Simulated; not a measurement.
The gradient vanishes at this geometry of [InH3Cl]−.

```xyz
5

In     0.0000     0.3454     0.0000
H      1.7109    -0.0003     0.0000
H      0.0000     2.2168     0.0000
H     -1.7109    -0.0003     0.0000
Cl     0.0000    -2.5616     0.0000
```
Charge -1, spin multiplicity 1.

Q: Is this stationary point a minimum or a saddle point for PBE/def2-TZVPD with def2 ECPs, restricted as run? Give the evidence from the Hessian.

A: First-order saddle, 510i cm⁻¹. Vibrational wavenumbers (cm⁻¹): 510i, 101, 362, 550, 647, 715 (the lowest ones). The lowest imaginary mode moves mainly H3, H2, H4. Stepping along it and relaxing lowers the energy by 136.8 kJ/mol: the bonds are kept, in a shape that is tetrahedral (that point against this one: Cl–In 2.53 against 2.91 Å; H–In 1.78 against 1.75/1.87 Å; sorted bond angles differing by up to 76°), and the point group is then C3v (minimum).
